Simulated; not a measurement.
Isolated molecules relaxed with PBE0-D4/def2-TZVP; ΔE leaves out vibrations. CCSD(T)/CBS is the MP2 limit (def2-TZVPP, def2-QZVPP) plus CCSD(T) − MP2 in def2-TZVPP, frozen cores. This one scheme is used for every species. Functionals use def2-TZVPP. B3LYP here is the variant with VWN-RPA as its local correlation; programs differ in this. HSE06 is defined as in plane-wave codes. One conformer a species, not always the lowest.

Reaction (formal exchange of groups at a C–B bond): `C=C(F)BC` + `C=C(F)F` → `C=C(F)C=C(F)F` + `BC`

Is it downhill or uphill in electronic energy at CCSD(T)/CBS, and by how much? (Estimate.)

The calculation gave: Uphill: ΔE = +11.9 kcal/mol.

What do these levels give: PBE-D4, r2SCAN-D4, B3LYP-D4, BHLYP-D4, r2SCAN, HSE06, CAM-B3LYP, LC-ωPBE, MP2/def2-TZVPP, SCS-MP2/def2-TZVPP, HF/def2-QZVPP, CCSD/CBS(def2)? (Best estimate.)

The program gave: PBE-D4 10.3, r2SCAN-D4 9.8, B3LYP-D4 10.8, BHLYP-D4 10.9, r2SCAN 9.8, HSE06 10.2, CAM-B3LYP 11.1, LC-ωPBE 10.9, MP2/def2-TZVPP 10.5, SCS-MP2/def2-TZVPP 10.6, HF/def2-QZVPP 11.0, CCSD/CBS(def2) 12.0 kcal/mol.

Largest T1 diagnostic among the species: 0.013.

Leaving LDA and LC-ωPBE aside and taking each functional with its dispersion term where it has one, the values, not all of them listed here, spread over 1.8 kcal/mol, from r2SCAN-D4 to ωB97M-V. LDA lies −1.0 kcal/mol from PBE without D4. At CCSD(T), def2-SVP lies −2.6 kcal/mol from the extrapolated value and def2-TZVPP −0.6 kcal/mol.

Wall-clock times of runs on species here (6 to 11 atoms): LC-wPBE/def2-TZVPP single point (3 runs), 1.2 to 2.6 s each; PBE0-D4/def2-TZVP vibrational analysis (4 runs), 38 s to 3 min each. They ran on 2 to 4 threads of Arm Neoverse V1 or Intel Xeon 6975P-C (where recorded). Some hosts were shared, and the program was a development build.
